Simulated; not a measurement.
Worked example: the step energy

An elementary step of C2H8BNO, closed shell (C₂H₈BNO ([CH3][O][B]([CH3])[NH2]) → C₂H₅BO ([CH3][B]1[CH2][O]1) + NH₃ (still joined by a long B–N bond); B–N, C–H broken or loosened, B–C, N–H formed or tightened). “Start” and “end” are the PBE0-D4/def2-TZVP structures reached by relaxing down either side of its saddle point, with the molecules still in contact.

Computed with an electronic-structure code (basis: def2-TZVPP and def2-QZVPP); correlated methods freeze the cores.

Energies in eV:

| quantity | end | start |
| --- | --- | --- |
| Hartree–Fock, triple zeta (X = 3) | -6380.95851 | -6383.46402 |
| Hartree–Fock, quadruple zeta (X = 4) | -6381.25768 | -6383.77770 |
| MP2 correlation, X = 3 | -25.11517 | -24.56532 |
| MP2 correlation, X = 4 | -26.82518 | -26.28597 |
| CCSD(T) correlation, X = 3 | -27.14721 | -26.64982 |

(1) Work out the step energy at the basis limit: extrapolate Hartree–Fock as E(X) = E∞ + A exp(−7.88 √X) and the MP2 correlation as E(X) = E∞ + B X^−2.97 (the exponents that Neese and Valeev fitted for def2-TZVPP and QZVPP), then add CCSD(T) − MP2 in triple zeta.

The T1 diagnostic stays at or below 0.012.

Answers

(1) Each step is linear, so take the differences first (end − start): Hartree–Fock 2.50551 (X = 3) and 2.52002 (X = 4); MP2 correlation -0.54985 and -0.53921; CCSD(T) correlation -0.49739.
Two points give E∞ = E(4) + w [E(4) − E(3)], with w = 1/(exp(7.88 (2 − √3)) − 1) = 0.1377 for Hartree–Fock and w = 1/((4/3)^2.97 − 1) = 0.7407 for the correlation.
Hartree–Fock: 2.52002 + 0.1377 × 0.01451 = 2.5220 eV.
MP2 correlation: -0.53921 + 0.7407 × 0.01064 = -0.5313 eV.
CCSD(T) − MP2: -0.49739 − (-0.54985) = 0.0525 eV.
Sum: 2.5220 + (-0.5313) + 0.0525 = 2.0432 eV, or 47.12 kcal/mol. Plain CCSD(T) in triple zeta gives 2.0081 eV, so the larger basis shifts the result by 0.0351 eV.

Labels in which every atom is bracketed show which atoms are joined, not bond orders.

For scale, one of the runs: CCSD(T)/def2-TZVPP, 267 basis functions, launched by `dft run in.yaml --threads 8 --pin off --events-out ev --progress --plain --max-ram 19148MiB`. Time: 58 s of wall clock on 8 CPU threads of an Intel Xeon Platinum 8488C; the host was shared. Peak host memory: 7.2 GiB.
